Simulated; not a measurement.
`CC(C)[O][Sn][F]` + `C[CH](C)[Ga]([OH])[SH]` → `CC(C)[O][Ga]([SH])[CH](C)C` + `[OH][Sn][F]`  (substitution at a C–O bond)

Calculated with an electronic-structure code (gas phase, PBE0-D4/def2-TZVP geometries, no zero-point term in ΔE). CBS: MP2 limit from def2 TZ/QZ plus the TZ coupled-cluster correction, frozen cores. DFT in def2-TZVPP. B3LYP here is the variant with VWN-RPA as its local correlation; programs differ in this. def2 core potentials past Kr. For Ga, Sn outer-core shells are correlated without core-valence functions, which leaves a few kJ/mol of doubt a bond. Scalar relativity is left out up to krypton. Each species was taken in one conformer, which may not be the lowest.

| species | B3LYP-D4 energy (Eh) |
| --- | --- |
| `CC(C)[O][Sn][F]` | -508.20302 |
| `C[CH](C)[Ga]([OH])[SH]` | -2518.27187 |
| `CC(C)[O][Ga]([SH])[CH](C)C` | -2636.26231 |
| `[OH][Sn][F]` | -390.20682 |

(1) Work out ΔE.

Largest T1 diagnostic among the species: 0.018.

## Answers

(1) ΔE = (-2636.26231) + (-390.20682) − (-508.20302) − (-2518.27187) = 0.00576 Eh = +0.16 eV. CCSD(T)/CBS gives +0.15 eV.

Wall times of runs on species here: PBE0-D4/def2-TZVP relaxation (4 runs), 6 to 91 s each. They ran on 2 to 4 threads of AMD EPYC 7R13 or Arm Neoverse V2 (where recorded), plus one NVIDIA H100 GPU for 3 of the runs. Some shared hosts and GPUs; development build.
